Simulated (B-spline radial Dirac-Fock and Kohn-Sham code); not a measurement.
Calculated with an atomic code on a B-spline grid, using independent-particle photoionisation in a Dirac-Hartree-Slater potential with a Latter tail, all multipoles, thresholds from Dirac-Fock ΔSCF. Kinetic energies are from the vacuum level. Open shells are spread statistically over j, without multiplet splitting. Without correlation, outer binding energies are uncertain by a few eV, most for open f shells.

Question: A free atom or ion in its tabulated ground configuration is ionised with 3880 eV photons and gives these photoelectron lines. Identify it and assign the lines.

```csv
kinetic energy (eV),relative cross section
1770.2,15.4
1973.9,17.6
2371.7,58.0
2690.5,72.2
2760.8,100.0
3182.3,53.5
3201.3,65.9
3326.0,5.0
3412.3,5.6
3514.9,15.6
3643.5,15.5
3659.0,21.0
3744.2,1.2
3774.3,1.2
3794.3,2.9
3801.0,5.1
3803.5,6.2
```

Answer: Md⁵⁺, [Rn] 5f10. Binding energies are hν less the kinetic energy: 4s 2109.8 eV, 4p1/2 1906.1 eV, 4p3/2 1508.3 eV, 4d3/2 1189.5 eV, 4d5/2 1119.2 eV, 4f5/2 697.7 eV, 4f7/2 678.7 eV, 5s 554.0 eV, 5p1/2 467.7 eV, 5p3/2 365.1 eV, 5d3/2 236.5 eV, 5d5/2 221.0 eV, 6s 135.8 eV, 6p1/2 105.7 eV, 6p3/2 85.72 eV, 5f5/2 79.01 eV, 5f7/2 76.48 eV.

Run: 7.8 s of CPU time on 1 thread of Neoverse-V1 (shared host), peak memory 0.44 GiB.
